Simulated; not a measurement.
CH₈O₂Si₂, SMILES `C[SiH](O)O[SiH3]` at its PBE0-D4/def2-TZVP geometry, where that method's forces vanish. The species carries charge 0 and has multiplicity 1.

| atom | x (Å) | y (Å) | z (Å) |
| --- | --- | --- | --- |
| C1 | -0.132 | -2.028 | 0.716 |
| Si2 | -0.683 | -0.291 | 0.383 |
| O3 | -1.892 | -0.221 | -0.728 |
| O4 | 0.632 | 0.544 | -0.122 |
| Si5 | 1.157 | 2.031 | -0.557 |
| H6 | 0.283 | -2.489 | -0.185 |
| H7 | -0.967 | -2.642 | 1.062 |
| H8 | 0.646 | -2.043 | 1.484 |
| H9 | -1.252 | 0.373 | 1.579 |
| H10 | -1.773 | -0.684 | -1.558 |
| H11 | 0.885 | 2.268 | -1.998 |
| H12 | 2.620 | 2.098 | -0.319 |
| H13 | 0.476 | 3.083 | 0.245 |

(1) For each bond, give half the difference of the two atoms' forces along it (eV/Å; positive pushes the atoms apart) under PBE-D4, r2SCAN-D4, B3LYP-D4, ωB97M-V in def2-TZVPP. (Best estimate.)

Answers

(1) The program gave:
| bond | length (Å) | PBE-D4 | r2SCAN-D4 | B3LYP-D4 | ωB97M-V |
| --- | --- | --- | --- | --- | --- |
| C1–Si2 | 1.853 | -0.11 | -0.03 | 0.05 | -0.01 |
| C1–H6 | 1.094 | 0.11 | 0.01 | -0.03 | -0.04 |
| C1–H7 | 1.092 | 0.11 | -0.01 | -0.05 | -0.05 |
| C1–H8 | 1.093 | 0.10 | -0.01 | -0.05 | -0.05 |
| Si2–O3 | 1.643 | 0.25 | 0.04 | 0.13 | 0.12 |
| Si2–O4 | 1.637 | 0.17 | 0.04 | 0.05 | 0.08 |
| Si2–H9 | 1.481 | 0.00 | -0.03 | -0.15 | -0.19 |
| O3–H10 | 0.958 | 0.34 | 0.02 | -0.02 | -0.06 |
| O4–Si5 | 1.635 | 0.21 | 0.03 | 0.12 | 0.15 |
| Si5–H11 | 1.486 | 0.03 | -0.02 | -0.09 | -0.14 |
| Si5–H12 | 1.484 | 0.03 | -0.03 | -0.10 | -0.15 |
| Si5–H13 | 1.487 | 0.02 | -0.02 | -0.07 | -0.13 |

B3LYP here is the variant with VWN-RPA as its local correlation; programs differ in this.

Wall times of runs on this molecule (13 atoms): PBE-D4/def2-TZVPP single point, 3.1 s; PBE0-D4/def2-TZVPP single point, 4.1 s; r2SCAN-D4/def2-TZVPP single point, 7 s; B97M-V/def2-TZVPP single point, 12 s; PBE0-D4/def2-TZVP relaxation, 49 s; PBE0-D4/def2-TZVP vibrational analysis, 3.4 min. They ran on 4 threads of Arm Neoverse V1. The hosts were shared, so the times are rough. The program was a development build.
